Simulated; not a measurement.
Here is a job for the program.
Input:
```yaml
crystal:
  periodic: [false, false, false]
  atoms:
    - {symbol: P, position_ang: [-0.00000000, -0.00000000, -0.50615669]}
    - {symbol: O, position_ang: [0.00000000, 0.00000000, 0.94904379]}
basis:
  gaussian:
    orbitals: 6-311G__.json
magnetization: {spin_polarized: true, initial_magnetization: 1}
correlation: {method: rpa}
```
The basis file holds 6-311G** in the JSON format of the Basis Set Exchange.

Q: What does this run give for the SCF-reference <S^2> and total energy?

A: 
- SCF-reference <S^2>: 0.765
- total energy: -415.9042 Eh
